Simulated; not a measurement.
Gas-phase reaction R1 + R2 → P1 + P2, each structure at its B3LYP-D3(BJ)/def2-TZVP stationary point, reached from a drawn start (curvature not checked).
R1: H atom, charge 0, multiplicity 2.
P1: H2 (SMILES [H][H]), charge 0, multiplicity 1.
R2, C2H6O (SMILES COC) (charge 0, multiplicity 1):
```xyz
9

C      1.16843     0.05595    -0.08347
O     -0.03586     0.25604    -0.78782
C     -1.17244    -0.02751    -0.00407
H      1.27191    -0.98634     0.24717
H      1.23029     0.70659     0.79926
H      1.98681     0.29679    -0.76030
H     -1.17891    -1.07371     0.33030
H     -2.04980     0.15288    -0.62337
H     -1.22053     0.61921     0.88240
```
P2: C2H5O (SMILES [CH2]OC), charge 0, multiplicity 2.

P less R. No zero-point or thermal terms; singlets are restricted closed shells; open shells are unrestricted.

Cores are frozen in the correlated methods.

Run with an electronic-structure code. All values are computed, each at the level named.

| level | reaction energy (meV) |
|---|---|
| B97M-V/def2-TZVPP | -248.6 |
| BHLYP/def2-TZVPP | -356.7 |
| wB97M-V/def2-TZVPP | -260.4 |
| B2PLYP/def2-TZVPP | -315.7 |
| MP2/cc-pVDZ | 19.4 |
| MP2/cc-pVQZ | -62.1 |
| SCS-MP2/cc-pVTZ | [?] |
| CCSD/cc-pVDZ | [?] |
| CCSD(T)/cc-pVTZ | [?] |

### Question
What belongs in the gaps?

### Answer

- SCS-MP2/cc-pVTZ, reaction energy (meV): -134.1
- CCSD/cc-pVDZ, reaction energy (meV): -185.3
- CCSD(T)/cc-pVTZ, reaction energy (meV): -254.2
